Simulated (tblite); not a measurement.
Parent: `[CH:1]#[C:2][SiH2:3][C@H:4]1[CH2:5][CH2:6][S:7][SiH2:8]1` with C2–Si3–C4–C5 57°, Si3–C4–C5–C6 173°, C4–C5–C6–S7 -54°, C5–C6–S7–Si8 32°, C6–S7–Si8–C4 -5°, C5H10SSi2.

Computed geometry: GFN2-xTB, gas phase. One conformer each, not checked by frequencies here.

```tsv
coordinate of the parent	value
C1≡C2	1.203 Å
C2–Si3	1.851 Å
Si3–C4	1.905 Å
C4–C5	1.529 Å
C5–C6	1.519 Å
C6–S7	1.833 Å
S7–Si8	2.142 Å
C4–Si8	1.904 Å
C1–C2–Si3	179.3°
C2–Si3–C4	107.8°
Si3–C4–C5	112.5°
Si3–C4–Si8	115.1°
C5–C4–Si8	106.1°
C4–C5–C6	110.1°
C5–C6–S7	110.1°
C6–S7–Si8	93.5°
C4–Si8–S7	97.2°
```

Question: In one relative the bonds that all share with the parent change as follows (parent's numbers): C4–C5 0.000, C5–C6 -0.002, C6–S7 +0.002, S7–Si8 -0.003, C4–Si8 +0.007 Å. Which is it?
A. `[CH:1]#[C:2][SiH2:3][C@H:4]1[CH:5]=[CH:6][S:7][SiH2:8]1` with C2–Si3–C4–C5 -63°, Si3–C4–C5–C6 115°, C5–C6–S7–Si8 4°, C6–S7–Si8–C4 -7°, Si3–C4–Si8–S7 -111°
B. `[CH:1]#[C:2][CH2:3][C@H:4]1[CH2:5][CH2:6][S:7][SiH2:8]1` with C2–C3–C4–C5 -62°, C3–C4–C5–C6 172°, C4–C5–C6–S7 -53°, C5–C6–S7–Si8 31°, C6–S7–Si8–C4 -5°

Answer: B. The changes in all of them (Å):

```csv
SMILES,C4–C5,C5–C6,C6–S7,S7–Si8,C4–Si8
C#CC[C@H]1CCS[SiH2]1,0.000,-0.002,+0.002,-0.003,+0.007
C#C[SiH2][C@H]1C=CS[SiH2]1,-0.038,-0.194,-0.074,+0.007,0.000
```

Atoms are paired thus: C#CC[C@H]1CCS[SiH2]1: C4 = C4, C5 = C5, C6 = C6, S7 = S7, Si8 = Si8; C#C[SiH2][C@H]1C=CS[SiH2]1: C1 = C1, C2 = C2, Si3 = Si3, C4 = C4, C5 = C5, C6 = C6, S7 = S7, Si8 = Si8.

Cost: 3 timed runs behind this (GFN2-xTB geometry optimisation; inputs of 16 to 18 atoms) took 1.3 to 2 s of wall time each, on one thread of Arm Neoverse N1. The hosts were shared with other jobs.
